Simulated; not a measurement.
Ac III, configuration [Hg] 7s2 6p(up 2.75, down 2.25) (fractional occupations, a model configuration).

Calculated with a radial shooting solver on a logarithmic mesh with Libxc functionals: scalar-relativistic Kohn-Sham, PBE, spin-polarised, spherical densities, finite nucleus; Fermi nuclear charge, rms radius 5.6697 fm.

Energy parts (hartree):
| part | energy |
|---|---|
| total | -25690.1143 |
| kinetic | 29789.3011 |
| electron-nucleus | -64610.0380 |
| Hartree | 9574.6202 |
| exchange-correlation | -443.9975 |

Orbitals (lengths in bohr, moments of r in powers of bohr; r(max) is where P^2 peaks):
| orbital | occ. | eigenvalue (hartree) | <r^4> | <1/r> | r(max) | <r^2> |
|---|---|---|---|---|---|---|
| 1s up | 1 | -3932.496 | 2.334e-07 | 115.7 | 0.008618 | 0.0002873 |
| 1s down | 1 | -3932.496 | 2.334e-07 | 115.7 | 0.008618 | 0.0002873 |
| 2s up | 1 | -726.6323 | 0.00003248 | 27.25 | 0.05080 | 0.004311 |
| 2s down | 1 | -726.6320 | 0.00003248 | 27.25 | 0.05080 | 0.004311 |
| 2p up | 3 | -610.6907 | 0.00002864 | 23.16 | 0.04303 | 0.003791 |
| 2p down | 3 | -610.6901 | 0.00002864 | 23.16 | 0.04303 | 0.003791 |
| 3s up | 1 | -181.7344 | 0.001149 | 10.07 | 0.1435 | 0.02761 |
| 3s down | 1 | -181.7340 | 0.001149 | 10.07 | 0.1435 | 0.02761 |
| 3p up | 3 | -149.2445 | 0.001339 | 8.909 | 0.1455 | 0.02926 |
| 3p down | 3 | -149.2440 | 0.001339 | 8.909 | 0.1455 | 0.02926 |
| 3d up | 5 | -119.5161 | 0.001031 | 8.297 | 0.1188 | 0.02431 |
| 3d down | 5 | -119.5156 | 0.001031 | 8.297 | 0.1188 | 0.02431 |
| 4s up | 1 | -45.67668 | 0.02373 | 4.380 | 0.3204 | 0.1287 |
| 4s down | 1 | -45.67598 | 0.02372 | 4.380 | 0.3204 | 0.1287 |
| 4p up | 3 | -35.04354 | 0.03251 | 3.884 | 0.3409 | 0.1492 |
| 4p down | 3 | -35.04280 | 0.03251 | 3.884 | 0.3409 | 0.1491 |
| 4d up | 5 | -23.82204 | 0.04155 | 3.507 | 0.3445 | 0.1639 |
| 4d down | 5 | -23.82122 | 0.04155 | 3.507 | 0.3445 | 0.1639 |
| 4f up | 7 | -11.74978 | 0.05181 | 3.154 | 0.3020 | 0.1687 |
| 4f down | 7 | -11.74890 | 0.05180 | 3.154 | 0.3020 | 0.1687 |
| 5s up | 1 | -10.33585 | 0.4571 | 1.942 | 0.6741 | 0.5700 |
| 5s down | 1 | -10.33398 | 0.4570 | 1.942 | 0.6741 | 0.5700 |
| 5p up | 3 | -7.12605 | 0.7565 | 1.680 | 0.7484 | 0.7260 |
| 5p down | 3 | -7.12425 | 0.7557 | 1.680 | 0.7485 | 0.7258 |
| 5d up | 5 | -3.63136 | 1.666 | 1.374 | 0.8564 | 1.045 |
| 5d down | 5 | -3.62835 | 1.658 | 1.374 | 0.8563 | 1.043 |
| 6s up | 1 | -2.14641 | 10.93 | 0.8301 | 1.455 | 2.774 |
| 6s down | 1 | -2.13325 | 10.92 | 0.8313 | 1.453 | 2.771 |
| 6p up | 2.75 | -1.36532 | 23.99 | 0.6758 | 1.722 | 4.060 |
| 6p down | 2.25 | -1.35102 | 24.22 | 0.6752 | 1.721 | 4.075 |
| 7s up | 1 | -0.59458 | 273.3 | 0.3570 | 3.301 | 13.99 |
| 7s down | 1 | -0.59165 | 277.0 | 0.3553 | 3.312 | 14.09 |

The highest occupied level is 7s down at -16.100 eV. The density falls to 0.001 e/bohr^3 at r = 4.89 bohr. The spin density at the nucleus is -1.698 e/bohr^3 (1s -0.558, 2s 0.186, 3s 0.204, 4s 0.116, 5s 0.441, 6s -4.622, 7s 2.534). The electron density at the nucleus is 5.31e+06 e/bohr^3 (large components only). Spin moment in Bohr magnetons: 0.5. Summed over all electrons, <r^2> = 75.56 bohr^2, which gives a Langevin (diamagnetic) susceptibility term of -59.8 x 10^-6 cm^3/mol.

The calculation behind this took 0.3 s (wall time) on one thread (processor not recorded).
